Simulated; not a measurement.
Consider the ligand exchange at the Si–S bond: `F[SiH2][S][GeH3]` + `C=C[SiH2]O` → `C=C[SiH2]O[SiH2]F` + `[SH][GeH3]`.

Program: an electronic-structure code. Geometries: PBE0-D4/def2-TZVP. ΔE: electronic, gas phase. CCSD(T)/CBS is the MP2 limit (def2-TZVPP, def2-QZVPP) plus CCSD(T) − MP2 in def2-TZVPP, frozen cores. This one scheme is used for every species. DFT in def2-TZVPP. B3LYP here is the variant with VWN-RPA as its local correlation; programs differ in this. HSE06 is defined as in plane-wave codes. For Ge outer-core shells are correlated without core-valence functions, which leaves a few kJ/mol of doubt a bond. Scalar relativity is left out up to krypton. Each species was taken in one conformer, which may not be the lowest.

```json
{"level": "LDA (SPW92)", "ΔE (kJ/mol)": "-45.9", "difference from CCSD(T)/CBS": "12.6"}
{"level": "PBE-D4", "ΔE (kJ/mol)": "-42.6", "difference from CCSD(T)/CBS": "15.9"}
{"level": "revPBE-D4", "ΔE (kJ/mol)": "-41.7", "difference from CCSD(T)/CBS": "16.8"}
{"level": "BLYP-D4", "ΔE (kJ/mol)": "-57.8", "difference from CCSD(T)/CBS": "0.7"}
{"level": "B97M-V", "ΔE (kJ/mol)": "-58.8", "difference from CCSD(T)/CBS": "-0.3"}
{"level": "PBE0-D4", "ΔE (kJ/mol)": "-48.7", "difference from CCSD(T)/CBS": "9.8"}
{"level": "B3LYP-D4", "ΔE (kJ/mol)": "-62.0", "difference from CCSD(T)/CBS": "-3.5"}
{"level": "r2SCANh-D4", "ΔE (kJ/mol)": "-56.0", "difference from CCSD(T)/CBS": "2.5"}
{"level": "r2SCAN0-D4", "ΔE (kJ/mol)": "-57.6", "difference from CCSD(T)/CBS": "0.9"}
{"level": "HSE06-D4", "ΔE (kJ/mol)": "-48.4", "difference from CCSD(T)/CBS": "10.1"}
{"level": "BHLYP-D4", "ΔE (kJ/mol)": "-69.0", "difference from CCSD(T)/CBS": "-10.5"}
{"level": "CAM-B3LYP-D4", "ΔE (kJ/mol)": "-68.3", "difference from CCSD(T)/CBS": "-9.8"}
{"level": "ωB97M-V", "ΔE (kJ/mol)": "-57.8", "difference from CCSD(T)/CBS": "0.7"}
{"level": "B2PLYP", "ΔE (kJ/mol)": "-63.5", "difference from CCSD(T)/CBS": "-5.0"}
{"level": "PBE-QIDH", "ΔE (kJ/mol)": "-55.0", "difference from CCSD(T)/CBS": "3.5"}
{"level": "PBE", "ΔE (kJ/mol)": "-43.9", "difference from CCSD(T)/CBS": "14.6"}
{"level": "revPBE", "ΔE (kJ/mol)": "-44.0", "difference from CCSD(T)/CBS": "14.5"}
{"level": "r2SCAN", "ΔE (kJ/mol)": "-54.8", "difference from CCSD(T)/CBS": "3.7"}
{"level": "PBE0", "ΔE (kJ/mol)": "-49.7", "difference from CCSD(T)/CBS": "8.8"}
{"level": "B3LYP", "ΔE (kJ/mol)": "-64.6", "difference from CCSD(T)/CBS": "-6.1"}
{"level": "r2SCAN0", "ΔE (kJ/mol)": "-57.5", "difference from CCSD(T)/CBS": "1.0"}
{"level": "HSE06", "ΔE (kJ/mol)": "-49.4", "difference from CCSD(T)/CBS": "9.1"}
{"level": "BHLYP", "ΔE (kJ/mol)": "-72.0", "difference from CCSD(T)/CBS": "-13.5"}
{"level": "CAM-B3LYP", "ΔE (kJ/mol)": "-69.3", "difference from CCSD(T)/CBS": "-10.8"}
{"level": "RPA@PBE/def2-TZVPP", "ΔE (kJ/mol)": "-65.0", "difference from CCSD(T)/CBS": "-6.5"}
{"level": "HF/def2-SVP", "ΔE (kJ/mol)": "-77.5", "difference from CCSD(T)/CBS": "-19.0"}
{"level": "MP2/def2-SVP", "ΔE (kJ/mol)": "-60.0", "difference from CCSD(T)/CBS": "-1.5"}
{"level": "CCSD/def2-SVP", "ΔE (kJ/mol)": "-65.5", "difference from CCSD(T)/CBS": "-7.0"}
{"level": "CCSD(T)/def2-SVP", "ΔE (kJ/mol)": "-62.7", "difference from CCSD(T)/CBS": "-4.2"}
{"level": "HF/def2-TZVPP", "ΔE (kJ/mol)": "-83.2", "difference from CCSD(T)/CBS": "-24.7"}
{"level": "MP2/def2-TZVPP", "ΔE (kJ/mol)": "-57.7", "difference from CCSD(T)/CBS": "0.8"}
{"level": "SCS-MP2/def2-TZVPP", "ΔE (kJ/mol)": "-64.5", "difference from CCSD(T)/CBS": "-6.0"}
{"level": "CCSD/def2-TZVPP", "ΔE (kJ/mol)": "-66.4", "difference from CCSD(T)/CBS": "-7.9"}
{"level": "CCSD(T)/def2-TZVPP", "ΔE (kJ/mol)": "-62.0", "difference from CCSD(T)/CBS": "-3.5"}
{"level": "HF/def2-QZVPP", "ΔE (kJ/mol)": "-85.8", "difference from CCSD(T)/CBS": "-27.3"}
{"level": "MP2/def2-QZVPP", "ΔE (kJ/mol)": "-56.7", "difference from CCSD(T)/CBS": "1.8"}
{"level": "SCS-MP2/def2-QZVPP", "ΔE (kJ/mol)": "-63.4", "difference from CCSD(T)/CBS": "-4.9"}
{"level": "HF/CBS(def2)", "ΔE (kJ/mol)": "-86.2", "difference from CCSD(T)/CBS": "-27.7"}
{"level": "MP2/CBS(def2)", "ΔE (kJ/mol)": "-54.3", "difference from CCSD(T)/CBS": "4.2"}
{"level": "CCSD/CBS(def2)", "ΔE (kJ/mol)": "-63.0", "difference from CCSD(T)/CBS": "-4.5"}
{"level": "CCSD(T)/CBS", "ΔE (kJ/mol)": "-58.5", "difference from CCSD(T)/CBS": "0"}
```

Problem. What do rigid-rotor, harmonic-oscillator terms from PBE0-D4/def2-TZVP frequencies (298.15 K, 1 bar) make of the CCSD(T)/CBS value? (Best estimate.)

Solution. The calculation gave: ΔZPE = -5.0 kJ/mol, ΔH = -63.3 kJ/mol, ΔS = 10 J/(mol·K), ΔG = -66.4 kJ/mol. Modes under 50 cm⁻¹ make the entropy rough.

Largest T1 diagnostic among the species: 0.012.

From PBE to PBE0 (25 % exact exchange), in def2-TZVPP and without D4, ΔE moves by −5.8 kJ/mol. Leaving LDA and LC-ωPBE aside and taking each functional with its dispersion term where it has one, the values spread over 27.3 kJ/mol, from BHLYP-D4 to revPBE-D4. At CCSD(T), def2-SVP lies −4.2 kJ/mol from the extrapolated value and def2-TZVPP −3.5 kJ/mol.

CCSD(T)/CBS has its own doubt, a few kJ/mol and more with outer-core shells, so smaller differences from it don't rank the levels.

Wall-clock times of runs on species here (6 to 13 atoms): BLYP-D4/def2-TZVPP single point (4 runs), 1.3 to 3.9 s each on 2 to 4 threads, plus one NVIDIA H100 GPU for one of the runs; HSE06-D4/def2-TZVPP single point (2 runs), 2.1 to 6 s each on 2 threads; CCSD(T)/def2-SVP single point (4 runs), 1.1 to 6.5 s each on 2 to 4 threads, plus one NVIDIA H100 GPU for one of the runs; r2SCAN0-D4/def2-TZVPP single point (4 runs), 3 to 9.5 s each on 2 to 4 threads, plus one NVIDIA H100 GPU for one of the runs; MP2/def2-QZVPP single point (3 runs), 7.5 to 40 s each on 2 to 4 threads; CCSD(T)/def2-QZVPP single point, 3.9 min on one NVIDIA H100 GPU, with 3 threads. The processor was Arm Neoverse V1 (where recorded). Some hosts and some GPUs were shared, so the times are rough. The program was a development build.
